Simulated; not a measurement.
Values are calculated unless marked as measured or tabulated.
All-electron atom: Ts in [Rn] 5f14 6d10 7s2 7p5 (a chosen configuration; the ground configuration is not known).

Code: a radial shooting solver on a logarithmic mesh with Libxc functionals. Model: scalar-relativistic Kohn-Sham, LDA (Slater exchange, Perdew-Wang correlation), spin-unpolarised, spherical densities, finite nucleus; Fermi nuclear charge, rms radius 6.13 fm (estimated from 0.836 A^(1/3) + 0.57 fm).

Energy parts (Ry):
| part | energy |
|---|---|
| total | -105726.7694 |
| kinetic | 146038.4544 |
| electron-nucleus | -287256.9463 |
| Hartree | 36928.9498 |
| exchange-correlation | -1437.2272 |

Orbitals (lengths in bohr, moments of r in powers of bohr):
| orbital | occ. | eigenvalue (Ry) | <r> | <r^4> | <1/r> | <r^2> |
|---|---|---|---|---|---|---|
| 1s | 2 | -15957.81 | 0.008973 | 4.642e-08 | 211.5 | 0.0001194 |
| 2s | 2 | -3325.063 | 0.03776 | 5.459e-06 | 49.85 | 0.001725 |
| 2p | 6 | -2411.936 | 0.03921 | 7.370e-06 | 33.37 | 0.001901 |
| 3s | 2 | -901.7234 | 0.09928 | 0.0001971 | 17.49 | 0.01136 |
| 3p | 6 | -659.7223 | 0.1105 | 0.0003178 | 13.09 | 0.01423 |
| 3d | 10 | -526.4068 | 0.1026 | 0.0002613 | 11.66 | 0.01228 |
| 4s | 2 | -264.2260 | 0.2117 | 0.003655 | 7.608 | 0.05064 |
| 4p | 6 | -186.0866 | 0.2417 | 0.006347 | 5.982 | 0.06636 |
| 4d | 10 | -135.5166 | 0.2500 | 0.007755 | 5.320 | 0.07179 |
| 4f | 14 | -90.34060 | 0.2361 | 0.006841 | 4.944 | 0.06411 |
| 5s | 2 | -72.40263 | 0.4140 | 0.05079 | 3.627 | 0.1917 |
| 5p | 6 | -45.99539 | 0.4853 | 0.09763 | 2.894 | 0.2642 |
| 5d | 10 | -27.22350 | 0.5441 | 0.1623 | 2.478 | 0.3348 |
| 6s | 2 | -15.18146 | 0.8212 | 0.7772 | 1.696 | 0.7499 |
| 5f | 14 | -10.30855 | 0.6252 | 0.3249 | 2.067 | 0.4509 |
| 6p | 6 | -7.59632 | 1.024 | 1.938 | 1.300 | 1.170 |
| 6d | 10 | -2.30460 | 1.349 | 6.637 | 0.9625 | 2.066 |
| 7s | 2 | -1.82443 | 1.868 | 22.39 | 0.6938 | 3.905 |
| 7p | 5 | -0.46779 | 2.847 | 139.9 | 0.4433 | 9.260 |

The highest occupied level is 7p at -6.365 eV. The density falls to 0.001 e/bohr^3 at r = 4.85 bohr.

Run time: the calculation behind this needed 0.17 s (wall time) on one thread (processor not recorded).
